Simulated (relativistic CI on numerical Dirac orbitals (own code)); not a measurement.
Inner-shell lines of Cn XCVI

These numbers are calculated, not measured: Dirac-Coulomb-Breit CI, orbitals from a KLI potential per configuration, model QED (radiative potential, 1s self-energy scaled to tabulated hydrogen-like ionisation energies up to Z = 110 and extrapolated), valence Slater integrals scaled by 0.85 (own radial code, finite nucleus).

Configuration list (outside the closed core 2s2 2p6): 1s2 3s2 3p5, 1s 3s2 3p6, 1s 3s2 3p5 4p, 1s 3s 3p6 4p, 1s2 3s 3p6. Levels of other configurations are missing.

The table holds the strongest lines. The upper levels have an inner-shell vacancy. Auger decay, open to those above the ionisation limit, is not computed, and radiative decays to configurations outside the model are missing too. Absolute energies can be off by a few tenths of a per cent, and at this charge the scaling can make term splittings too narrow, so close lines can change order. LS names give the leading component, which can be well under half, for lower levels too. Brackets number the levels in order of energy.

```
  E (eV)                      Upper                    Lower   A (s⁻¹)  gA (s⁻¹)
182010.3      1s 3s2 3p6 2S_1/2 [4]  1s2 3s2 3p5 2P°_1/2 [2]  1.68e+16  3.37e+16
184959.5      1s 3s2 3p6 2S_1/2 [4]  1s2 3s2 3p5 2P°_3/2 [1]  3.74e+16  7.47e+16
190927.1   1s 3s2 3p5 4p 2D_5/2 [5]  1s2 3s2 3p5 2P°_3/2 [1]  3.80e+15  2.28e+16
190933.6   1s 3s2 3p5 4p 4P_3/2 [6]  1s2 3s2 3p5 2P°_3/2 [1]  3.12e+15  1.25e+16
190944.8   1s 3s2 3p5 4p 2P_1/2 [7]  1s2 3s2 3p5 2P°_3/2 [1]  3.85e+15  7.71e+15
190951.9  1s 3s 3p6 4p 4P°_3/2 [19]    1s2 3s 3p6 2S_1/2 [3]  3.80e+15  1.52e+16
191024.6  1s 3s2 3p5 4p 4D_3/2 [16]  1s2 3s2 3p5 2P°_1/2 [2]  3.80e+15  1.52e+16
191100.6  1s 3s2 3p5 4p 4D_1/2 [18]  1s2 3s2 3p5 2P°_1/2 [2]  3.27e+15  6.54e+15
192119.9  1s 3s2 3p5 4p 2P_3/2 [10]  1s2 3s2 3p5 2P°_3/2 [1]  4.48e+15  1.79e+16
192125.5  1s 3s2 3p5 4p 4P_5/2 [11]  1s2 3s2 3p5 2P°_3/2 [1]  3.78e+15  2.27e+16
192130.3  1s 3s2 3p5 4p 2P_1/2 [12]  1s2 3s2 3p5 2P°_3/2 [1]  7.63e+15  1.53e+16
192138.7  1s 3s2 3p5 4p 2D_5/2 [13]  1s2 3s2 3p5 2P°_3/2 [1]  6.20e+15  3.72e+16
192144.6  1s 3s2 3p5 4p 2P_3/2 [14]  1s2 3s2 3p5 2P°_3/2 [1]  5.55e+15  2.22e+16
192152.3  1s 3s 3p6 4p 2P°_3/2 [27]    1s2 3s 3p6 2S_1/2 [3]  6.23e+15  2.49e+16
192157.9  1s 3s 3p6 4p 2P°_1/2 [28]    1s2 3s 3p6 2S_1/2 [3]  9.99e+15  2.00e+16
192167.3  1s 3s2 3p5 4p 2S_1/2 [15]  1s2 3s2 3p5 2P°_3/2 [1]  2.47e+15  4.95e+15
192224.3  1s 3s2 3p5 4p 2D_3/2 [23]  1s2 3s2 3p5 2P°_1/2 [2]  5.52e+15  2.21e+16
192227.1  1s 3s2 3p5 4p 2P_1/2 [24]  1s2 3s2 3p5 2P°_1/2 [2]  1.00e+16  2.00e+16
192247.1  1s 3s 3p6 4p 2P°_3/2 [29]    1s2 3s 3p6 2S_1/2 [3]  3.78e+15  1.51e+16
192285.1  1s 3s2 3p5 4p 2D_3/2 [25]  1s2 3s2 3p5 2P°_1/2 [2]  4.48e+15  1.79e+16
```

Run time: the calculation behind this needed 0.24 s of wall time on one thread (processor not recorded).
